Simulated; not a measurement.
Reactions of C₃H₉BS (`CB(C)CS`).

Program: an electronic-structure code. Geometries: PBE0-D4/def2-TZVP. ΔE: electronic, gas phase. CBS: MP2 limit from def2 TZ/QZ plus the TZ coupled-cluster correction, frozen cores. This one scheme is used for every species. DFT in def2-TZVPP. B3LYP here is the variant with VWN-RPA as its local correlation; programs differ in this. Elements past krypton have def2 core potentials. For In outer-core shells are correlated without core-valence functions, which leaves a few kJ/mol of doubt a bond. One conformer a species, not always the lowest. Close contacts that the SMILES don't draw, and that count in the energies: S···B 2.35 Å in `CB(C)CS`; S···B 2.15 Å in `CBCS`; S···Al 2.56 Å in `[CH3][AlH][O]CS`.

```
                                                            reaction  CCSD(T)/CBS(def2) (kcal/mol)
                                 `CB(C)CS` + CH₃NH₂ → `CNCS` + `CBC`                             ?
                                  `CB(C)CS` + HCl → `CB(C)CCl` + H₂S                             ?
                           `CB(C)CS` + `CB(N)O` → `CNB(C)O` + `CBCS`                          20.0
      `CB(C)CS` + `[NH2][Al]([F])[F]` → `C[NH][Al]([F])[F]` + `CBCS`                          21.0
`CB(C)CS` + `C[CH2][Al]([OH])[SH]` → `C[CH2][Al]([SH])[O]C` + `CBCS`                          24.6
            `CB(C)CS` + `[CH3][AlH][OH]` → `[CH3][AlH][O]CS` + `CBC`                          21.1
                                  `CB(C)CS` + H₂O → `CB(C)O` + CH₃SH                         -29.1
      `CB(C)CS` + `[OH][In]([F])[SH]` → `C[O][In]([F])[SH]` + `CBCS`                          25.5
```

**Question.** Fill in the missing values. (Estimate.)

**Answer.** Computed: `CB(C)CS` + CH₃NH₂ → `CNCS` + `CBC`: +19.6 kcal/mol; `CB(C)CS` + HCl → `CB(C)CCl` + H₂S: +5.2 kcal/mol.

Largest T1 diagnostic: 0.016, for `C[O][In]([F])[SH]`.

Wall-clock times of runs on species here (2 to 15 atoms): PBE0-D4/def2-TZVPP single point (21 runs), 0.2 to 7.5 s each on 2 to 4 threads, plus one NVIDIA H100 GPU for 2 of the runs; PBE0-D4/def2-TZVP vibrational analysis (16 runs), 0.8 s to 3.8 min each on 2 to 4 threads, plus one NVIDIA H100 GPU for one of the runs. They ran on various AMD EPYC, Arm Neoverse and Intel Xeon processors (where recorded). Some hosts and some GPUs were shared, and the program was a development build.
